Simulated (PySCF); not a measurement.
Polonium: a sound run and one with changed settings

Sound run: Po²⁺ [Xe] 4f14 5d10 6s2 6p2, Po³⁺ [Xe] 4f14 5d10 6s2 6p1. All numbers are calculated (PySCF 2.14, a scalar-relativistic core potential, in def2-TZVP with the def2 core potential (60 electrons)). The sound run starts from symmetry-adapted Hartree-Fock orbitals and uses a fine grid where one is needed.

Changed run: radial step 1.2 in ln r (0.13 in the sound run). This setting is unsound on purpose.

```json
{"species": "Po²⁺", "method": "UHF", "sound run (hartree)": "-235.81669", "changed run (hartree)": "-235.81669", "converged": "yes"}
{"species": "Po²⁺", "method": "M06-L", "sound run (hartree)": "-236.96171", "changed run (hartree)": "-242.81121", "converged": "yes"}
{"species": "Po²⁺", "method": "PBE", "sound run (hartree)": "-236.85071", "changed run (hartree)": "-242.44922", "converged": "yes"}
{"species": "Po³⁺", "method": "UHF", "sound run (hartree)": "-234.87578", "changed run (hartree)": "-234.87578", "converged": "yes"}
{"species": "Po³⁺", "method": "M06-L", "sound run (hartree)": "-236.02142", "changed run (hartree)": "-241.76869", "converged": "yes"}
{"species": "Po³⁺", "method": "PBE", "sound run (hartree)": "-235.89085", "changed run (hartree)": "-241.44350", "converged": "yes"}
```

Ionisation energy of Po²⁺:

```csv
method,sound run (eV),changed run (eV)
UHF,25.603,25.603
M06-L,25.587,28.368
PBE,26.119,27.367
```

A coarse radial grid mis-integrates the density and the exchange-correlation energy, with errors of either sign; Hartree-Fock needs no grid.

For comparison, NIST gives 27.3 ± 0.7 eV between the lowest levels.

Run times: 16 of the runs behind this (PySCF) took 0.05 to 2.9 s of wall time each (median 0.45 s), on one thread of Arm Neoverse N1. The hosts were shared with other jobs. Work shared with other runs, such as the integrals, isn't counted.
